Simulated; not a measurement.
Species: sum formula H7BSi2O3, charge 0, multiplicity 1. SMILES: OB(O[SiH3])O[SiH3]

Atoms: O1, B2, O3, Si4, O5, Si6, H7, H8, H9, H10, H11, H12, H13. Bonds: O1-B2, O1-H7, B2-O3, B2-O5, O3-Si4, Si4-H8, Si4-H9, Si4-H10, O5-Si6, Si6-H11, Si6-H12, Si6-H13.

Optimised bond lengths (Å) and angles (degrees) at several levels: SVWN5/def2-TZVP with the program; r2SCAN/def2-TZVP with the program; PBE0/def2-TZVP with the program.

```tsv
coordinate	SVWN5/def2-TZVP	r2SCAN/def2-TZVP	PBE0/def2-TZVP
O1-B2	1.360	1.368	1.365
O1-H7	0.973	0.963	0.960
B2-O3	1.362	1.368	1.365
B2-O5	1.362	1.367	1.364
O3-Si4	1.657	1.657	1.654
Si4-H8	1.491	1.480	1.482
Si4-H9	1.494	1.483	1.484
O5-Si6	1.656	1.656	1.654
B2-O1-H7	112.8	112.3	112.5
O1-B2-O3	121.3	120.8	120.6
O1-B2-O5	118.8	119.0	119.1
O3-B2-O5	119.9	120.2	120.3
B2-O3-Si4	125.4	128.3	129.4
```
